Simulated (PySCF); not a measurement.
# Correlation energy of Hs(80+) (hassium, charge +80)

Starting occupation: [Ar] 3d10. Calculation: PySCF 2.14, in an even-tempered Gaussian basis (17 s from 12 bohr⁻², ratio 2.6; 15 p from 15 bohr⁻², ratio 2.6; 10 d from 15 bohr⁻², ratio 2.6; 5 f from 15 bohr⁻², ratio 2.8); X2C-1e with screened-nucleus spin-orbit coupling, Gaussian nucleus. Frozen: [Ar]; 10 electrons correlated; the 90 highest virtual spinors left out.

MP2 pair energies summed by pair of shells (mhartree):

```csv
pair,energy,share (%)
3d3/2-3d5/2,-193.74,49.4
3d5/2-3d5/2,-137.99,35.2
3d3/2-3d3/2,-60.14,15.3
```

Total MP2 correlation energy: -391.87 mhartree.

The virtual space was cut to 70 spinors, which keep -387.16 of the -391.87 mhartree of MP2 correlation.

```tsv
level	correlation energy (mhartree)
CCSD	-384.90
(T)	-0.06
CCSD(T)	-384.96
```

Diagnostics: T1 = 2.1e-05, largest double amplitude 0.003.

Cost of the coupled-cluster step: 84 s of wall time on 1 thread of Neoverse-V1 (shared host), for 10 occupied and 70 virtual spinors.

Iterations:

```
Init t2, MP2 energy = -0.387156615462826
CCSD nocc = 10, nmo = 80
Init t2, MP2 energy = -0.387156615462826
Init E_corr(GCCSD) = -0.387156615462826
cycle = 1  E_corr(GCCSD) = -0.384870435986925  dE = 0.00228617948  norm(t1,t2) = 0.000226938
cycle = 2  E_corr(GCCSD) = -0.384900128527778  dE = -2.96925409e-05  norm(t1,t2) = 3.53813e-06
cycle = 3  E_corr(GCCSD) = -0.38490008114137  dE = 4.73864075e-08  norm(t1,t2) = 9.23489e-08
cycle = 4  E_corr(GCCSD) = -0.384900084969472  dE = -3.82810167e-09  norm(t1,t2) = 1.95845e-09
GCCSD converged
E(GCCSD) = -36123.45697311837  E_corr = -0.3849000849694718
```

At this charge the one-electron X2C treatment keeps the bare 1/r₁₂, with no two-electron picture change or Breit term. The effect here is smaller than on the frozen 1s shell.
